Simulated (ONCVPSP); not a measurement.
**francium (Fr): one change to an ONCV potential, before and after**

```
Element                 : Fr
Generator               : ONCVPSP 4.0.1
Type                    : optimised norm-conserving Vanderbilt (ONCV)
Functional              : LDA (Perdew-Wang 92)
Relativity              : scalar-relativistic
Frozen core             : [Xe] 4f14 5d10
Valence charge          : 9
Reference configuration : 6s2 6p6 7s1
Partial waves           : 6s+7s: rc 2.85 bohr, ncon 4, nbas 8, qcut 4 1/bohr, 2 projectors; 6p: rc 3.00 bohr, ncon 3, nbas 7, qcut 4.7 1/bohr, 2 projectors, debl 2.2 Ha; d scattering state at 0.3 Ha: rc 2.75 bohr, ncon 5, nbas 9, qcut 3.4 1/bohr, local
Local potential         : the d channel
Core correction         : Teter function fitted to the true core (icmod 2), fcfact 0.3
```

Change: p: debl 3.85.

Cutoffs: the cutoffs (Ha) at which the residual kinetic energy of the hardest occupied pseudo-wave falls to 1 and 0.1 mHa per electron; they do not see the model core or the augmentation charge, which bear on the density cutoff. Errors are all-electron minus pseudo energies relative to the spin-unpolarised reference configuration.

**Question.** What does the change do?

**Answer.** The potential gets neither clearly harder nor softer (5.4 Ha and 7.5 Ha → 5.4 Ha and 7.5 Ha); of the 4 tests that both files solve, the error grows in 1 and shrinks in 0 by more than 15 % and 0.3 meV (median size 0.7 → 2.8 meV); the range in which the p phases agree narrows (upper end 3.8 → 0.6); neither file shows a bound ghost.

| quantity | base | changed |
| --- | --- | --- |
| cutoff, loose | 5.4 Ha | 5.4 Ha |
| cutoff, tight | 7.5 Ha | 7.5 Ha |
| bound ghosts | none | none |
| GHOST(+) flags under 300 eV | none | none |
| error for 6s2 6p6 7s0, meV [ΔE 4.19 eV] | -0.5 | -0.5 |
| error for 6s2 6p6 7s0.5, meV [ΔE 1.63 eV] | -0.1 | -0.1 |
| error for 6s2 6p6 7s0 7p1, meV [ΔE 1.73 eV] | +0.9 | +5.1 |
| error for 6s1 6p6 7s1, meV [ΔE 33.59 eV] | -173 | -165 |
| s: phases at 2.90 bohr within 0.05 rad from the reference energy up to (Ha; the scan ends near 5) | 3.0 | 3.0 |
| p: phases at 3.04 bohr within 0.05 rad from the reference energy up to (Ha; the scan ends near 5) | 3.8 | 0.6 |
| d: phases at 2.80 bohr within 0.05 rad from the reference energy up to (Ha; the scan ends near 5) | 1.8 | 1.8 |
| rms error of d²Exc/dni dnj with the model core, mHa | 0.11 | 0.11 |

Cost: of two timed runs behind this, the shorter took 5.2 s of wall time and the longer 5.9 s, on one thread (processor not recorded).
